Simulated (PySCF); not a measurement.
## Assignment exercise: C6H7FN2Si

Numbering as in the mapped SMILES `[F:1][CH2:2][C:3]#[C:4][c:5]1[cH:6][n:7][cH:8][n:9]1[SiH3:10]` (H(Xn): hydrogen on atom n).

PySCF 2.14 calculation with GIAO PBE0/pcSseg-1 shieldings and GFN2-xTB structure; one computed conformer, no solvent, rapidly exchanging positions averaged, relativity neglected.

Referencing at the same level of theory: 13C (186.93 ppm) and 1H (31.72 ppm) vs TMS.

**Question.** Assign these signals to the numbered atoms. 13C{1H} NMR (computed): δ 147.7, 145.6, 120.9, 101.7, 87.9, 74.3.

**Answer.** 
| δ (ppm) | atoms | environment | reason |
| --- | --- | --- | --- |
| 147.7 | C6 | aromatic CH next to a ring nitrogen | the adjacent pyridine-type nitrogen withdraws density from it |
| 145.6 | C8 | aromatic CH between two ring heteroatoms | – |
| 120.9 | C5 | substituted aromatic carbon next to a ring nitrogen | – |
| 101.7 | C3 | alkyne carbon | the triple bond shields along its axis, which puts it between sp3 and sp2 carbons |
| 87.9 | C4 | alkyne carbon | – |
| 74.3 | C2 | propargylic sp3 CH2 bonded to F | deshielded by the electronegative neighbour |

**Question.** Assign these signals to the numbered atoms. 1H NMR (400 MHz, computed): δ 7.78 (m, 1H), 7.28 (m, 1H), 5.71 (m, 2H), 5.09 (s, 3H).

**Answer.** 
7.78 → H(C6), hydrogen on an aromatic CH next to a ring nitrogen: ring-current deshielding
7.28 → H(C8), hydrogen on an aromatic CH between two ring heteroatoms: the ring current deshields protons in the ring plane
5.71 → H(C2), hydrogen on a propargylic sp3 CH2 bonded to F: its carbon carries F, which withdraws density
5.09 → H(Si10), hydrogen on a silicon bonded to N

Splittings by 19F in the carbon and heteronuclear signals aren't shown, as no couplings were computed. Shifts are as computed. Against solution values, carbons near 30 ppm lie about +3 ppm off and those near 130 ppm about +5 ppm. Of 1309 compounds with measured shifts, 239 miss one by over three times the rms of a fit or turn the order of signals round; such compounds aren't used in these exercises. No couplings were computed; multiplicities are counted from neighbouring protons, with m where these are inequivalent, close in shift, in a saturated or five-membered ring or joined by F or P, and br s for small geminal =CH2 splittings.

Timing: the PBE0/pcSseg-1 NMR shielding run behind this (17 atoms in its input) took 72 s on one thread of Arm Neoverse N1, with a peak memory of 0.94 GiB. The host was shared with other jobs, which can slow a run.
